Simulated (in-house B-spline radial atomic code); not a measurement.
RPA and G0W0 on r2SCAN: Pa⁸⁺

Configuration [Xe] 4f14 5d10 6s2 6p3, highest spin, mean-field start r2SCAN. Computed with a B-spline radial code for spherical atoms: all electrons, scalar-relativistic (spin-free one-electron X2C), finite nucleus, each spin shell either full or empty, empty states to l = 9 with an (l + 1/2)⁻⁴ tail; G0W0 by contour deformation at full frequency.

Without the two-electron picture change, the correlation of inner shells comes somewhat too large for so heavy an element.

Spin-orbit coupling, left out, splits p levels strongly here.

Command:
```bash
python run_gw.py task.json out
```
Settings (radii: box in bohr, nucleus in fm):
```
Z                        91
electrons                83
configuration            [Xe] 4f14 5d10 6s2 6p3
hamiltonian              x2c
method                   r2scan
lmax                     9
rms_radius               5.69952
spin_polarised           True
box_radius               7.7
intervals                65
```

Run time, properties included: 11 s on 1 thread of Arm Neoverse N1, with other jobs on the host.

Energies (hartree):

```json
{"term": "mean-field total", "value": "-27200.86362"}
{"term": "Hartree-Fock functional on these orbitals", "value": "-27193.88170"}
{"term": "direct second order", "value": "-8.5355"}
{"term": "second-order exchange", "value": "2.1119"}
{"term": "SOSEX correction", "value": "2.0084"}
```

(1) What is the RPA correlation energy, and what remains with SOSEX?

Quasi-particle levels (eV):

```
  level  occupied  mean field  Σx - vxc     Σc  QP weight     G0W0
  6p up       yes     -111.84     -5.90      ?          ?        ?
6s down       yes     -135.38     -4.32  -3.25      0.969  -142.95
5d down       yes     -194.61    -11.53   0.51      0.927  -205.63
6p down        no     -106.46      7.43  -3.09      0.944  -102.11
```

G0W0 = mean field + (Σx - vxc) + Σc, with Σc (partial-wave tail included) taken at the quasi-particle energy. Only the outer levels were computed. Levels of low weight are left out.

(2) Where does G0W0 put 6p up?

Results:

(1) RPA gives -7.627 hartree (-2.5 eV per electron); RPA + SOSEX gives -5.6186, and the second-order doubles -6.4236 hartree (no singles). RPA lacks exchange-type terms and so overcorrelates at short range.

(2) At -118.60 eV, with Σc = -0.86 eV and a quasi-particle weight of 0.939. The tabulated removal energy is 111 ± 2.2 eV (NIST, tabulated theory); the calculation leaves out spin-orbit coupling, Breit and QED terms, and what these don't explain is the method's own error.
